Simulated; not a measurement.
A nudged elastic band was laid between two geometries of CH$_{5}$F$_{2}$NOSi (11 atoms, charge 0, multiplicity 1).

The calculation used an electronic-structure code, RKS PBE-D4/STO-3G.

```json
{
  "movable images": "5",
  "climbing image": "yes",
  "spring": "5.0 eV/Å²",
  "optimiser": "quadratic models (default)",
  "start path": "IDPP",
  "force threshold": "0.03 eV/Å",
  "iteration limit": "60",
  "end points": "relaxed"
}
```

Image 0:

```xyz
11
Properties=species:S:1:pos:R:3
N -0.231 -2.011 0.735
C -0.104 -0.488 0.616
F 0.995 0.047 1.350
O 0.065 -0.243 -0.813
Si 0.014 1.456 -1.184
F -1.485 2.040 -0.812
H 0.715 -2.362 0.370
H -0.130 -2.182 1.789
H -1.066 -0.051 1.047
H 1.022 2.237 -0.455
H 0.270 1.501 -2.623
```

Image 6:

```xyz
11
Properties=species:S:1:pos:R:3
N -0.168 -1.976 0.458
C -0.265 -0.507 0.808
F 1.015 0.217 0.679
O -1.116 0.203 -0.096
Si -0.028 1.407 -0.832
F -1.138 2.073 -1.864
H 0.308 -2.020 -0.497
H 0.564 -2.383 1.123
H -0.584 -0.461 1.899
H 0.428 2.507 0.029
H 1.049 0.884 -1.687
```

(1) What changes between the two ends?

(2) What energy profile does the band end with?

(3) What is the geometry of the highest image?

(4) What are the harmonic wavenumbers there?

The band took 10 iterations and about 4 core-minutes.

Answers

(1) No bond is made or broken. The dihedral C2–O4–Si5–H10 goes from 57 to -70°.

(2) It converged. The highest image is number 3 of 0 to 6, 4.6 kJ/mol above the first end and 9.3 kJ/mol above the last; the last end lies 4.7 kJ/mol below the first. A vibrational analysis at the climbing image gives one clearly imaginary mode, 49i cm⁻¹: a first-order saddle point. Limits of this set-up: minimal basis.

| image | path coordinate (Å) | energy (kJ/mol) | dihedral C2–O4–Si5–H10 (°) |
| --- | --- | --- | --- |
| 0 | 0.00 | 0.0 | 57 |
| 1 | 0.71 | 0.7 | 41 |
| 2 | 1.42 | 3.1 | 18 |
| 3 | 2.13 | 4.6 | -10 |
| 4 | 2.88 | 2.6 | -36 |
| 5 | 3.63 | -3.5 | -57 |
| 6 | 4.38 | -4.7 | -70 |

(3) 
```xyz
11
Properties=species:S:1:pos:R:3
N -0.329 -1.992 0.787
C 0.030 -0.511 0.625
F 1.424 -0.240 0.771
O -0.406 -0.164 -0.718
Si -0.142 1.530 -1.050
F -1.578 2.076 -1.649
H 0.277 -2.473 0.043
H 0.182 -2.269 1.690
H -0.523 0.046 1.454
H 0.242 2.280 0.153
H 0.888 1.659 -2.085
```

(4) 49i, 51, 176, 222, 231, 356, 455, 542, 650, 756, 771, 862, 865, 975, 1024, 1050, 1105, 1179, 1274, 1380, 1447, 1788, 2494, 2534, 3035, 3358, 3548 cm⁻¹.

Run time: 3.6 min on 1 thread of Arm Neoverse N1, on a shared host, peak memory 0.11 GiB.
